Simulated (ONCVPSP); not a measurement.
**Fr (Z = 87): one change to an ONCV potential, before and after**

```
Element                 : Fr
Generator               : ONCVPSP 4.0.1
Type                    : optimised norm-conserving Vanderbilt (ONCV)
Functional              : PBE
Relativity              : fully relativistic
Frozen core             : [Xe] 4f14 5d10
Valence charge          : 9
Reference configuration : 6s2 6p6 7s0.75 (charge +0.25)
Partial waves           : 6s+7s: rc 2.70 bohr, ncon 3, nbas 7, qcut 5.3 1/bohr, 2 projectors; 6p: rc 3.60 bohr, ncon 4, nbas 9, qcut 3.5 1/bohr, 2 projectors, debl 3.9 Ha; d scattering state at 0.34 Ha: rc 3.05 bohr, ncon 5, nbas 8, qcut 3.7 1/bohr, 3 projectors, debl 0.6 Ha
Local potential         : polynomial inside 2.30 bohr (lpopt 5, dvloc0 4 Ha)
Core correction         : Teter function, fcfact 1.75, rcfact 1.65
```

Open shells are filled in proportion to 2j + 1.

In the d channel the program set the typed energies aside and used 0.050, 0.650, 1.250 Ha (j = l + 1/2; the other j can differ).

All-electron outer shells of the reference configuration (PBE, scalar-relativistic, ld1.x):

```csv
shell,level (eV),outermost node (bohr),outermost maximum (bohr)
6s,-29.65,0.88,1.58
6p,-13.39,1.01,1.93
7s,-3.06,2.12,4.47
```

Change: s: rc 2.68.

Cutoffs: the cutoffs (Ha) at which the residual kinetic energy of the hardest occupied pseudo-wave falls to 1 and 0.1 mHa per electron; they do not see the model core or the augmentation charge, which bear on the density cutoff. Errors are all-electron minus pseudo energies relative to the spin-unpolarised reference configuration.

How do hardness, ghosts and transferability respond?

The potential gets neither clearly harder nor softer (8.3 Ha and 10 Ha → 8.4 Ha and 10 Ha); the bound ghosts move from d to d, s; the errors of the 4 common tests hardly move.

```tsv
quantity	base	changed
cutoff, loose	8.3 Ha	8.4 Ha
cutoff, tight	10 Ha	10 Ha
loose cutoff by channel	s 8.3 Ha, p 3.9 Ha	s 8.4 Ha, p 3.9 Ha
bound ghosts	d5/2, d3/2	s, d5/2, d3/2
GHOST(+) flags under 300 eV	none	none
error for 6s2 6p6 7s1, meV [ΔE -0.65 eV]	-0.1	-0.1
error for 6s2 6p6 7s0, meV [ΔE 3.38 eV]	-2.4	-2.4
error for 6s2 6p6 7s0.5, meV [ΔE 0.88 eV]	-0.1	-0.1
error for 6s2 6p6 6d0.5 7s0.5, meV [ΔE 0.31 eV]	-0.7	-0.7
p3/2: phases at 3.66 bohr within 0.05 rad from the reference energy up to (Ha; the scan ends near 5)	0.2	0.2
p1/2: phases at 3.66 bohr within 0.05 rad from the reference energy up to (Ha; the scan ends near 5)	-0.3	-0.3
d5/2: phases at 3.09 bohr within 0.05 rad from the reference energy up to (Ha; the scan ends near 5)	n/a	n/a
d3/2: phases at 3.09 bohr within 0.05 rad from the reference energy up to (Ha; the scan ends near 5)	4.2	4.2
rms error of d²Exc/dni dnj with the model core, mHa	3.07	3.07
```

 A true bound ghost makes a file unfit for plane-wave use even where its test errors are small: the radial tests pick states by their node count and pass the ghost by.

Timing: two timed runs behind this took 11 s of wall time each, on one thread (processor not recorded).
